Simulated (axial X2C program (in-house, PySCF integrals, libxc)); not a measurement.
How long does FrS⁺ take?

A bond scan computed with an in-house all-electron X2C program for linear molecules (integrals from PySCF). Basis: Fr dyall-cv3z [16s18p12d6f1g], S dyall-av3z [9s8p3d2f] (cores contracted in-house).

Input:
```json
{
 "zs": [
  87,
  16
 ],
 "q": 1,
 "bas": [
  "dyall-cv3z",
  "dyall-av3z"
 ],
 "levels": [
  "PBE0",
  "HF",
  "r2SCAN0"
 ],
 "cc": true,
 "r0": 3.12,
 "thr": -2.0,
 "nmax": 90,
 "npts": 10,
 "nst": 2,
 "ntry": 6
}
```
```bash
python so2c.py task.json out
```

Keys: zs atomic numbers; q charge; bas basis sets; levels methods; cc coupled cluster on or off; r0 starting distance in Å; thr threshold in hartree for freezing inner shells (an s shell follows its p shell); nmax most natural virtual spinors; npts points on the curve; nst determinants followed; ntry starts of the search. HF also brings MP2.

Hardware: 1 thread of Arm Neoverse V2, with other jobs on the host.

Wall time of one point of each curve, integrals apart:

| Hamiltonian | level | points | seconds a point |
| --- | --- | --- | --- |
| spin-free | PBE0 | 6 | 0.77 |
| spin-free | HF | 6 | 0.53 |
| spin-free | CCSD(T) (14 electrons, 89 virtuals) | 6 | 5.1 |
| spin-free | r2SCAN0 | 6 | 1.2 |
| 2c | PBE0 | 6 | 1.3 |
| 2c | HF | 6 | 1.6 |
| 2c | CCSD(T) (14 electrons, 90 virtuals) | 6 | 7.7 |
| 2c | r2SCAN0 | 6 | 1.8 |

The rest:

Search with its distance optimisation 64 s, atoms 20 s, whole task 210 s. Coupled cluster runs on the points near the minimum only. The program drops outer points, and coupled cluster, when its time limit (not in the input) nears; MP2, further determinants and curves that did not converge are not in the table.
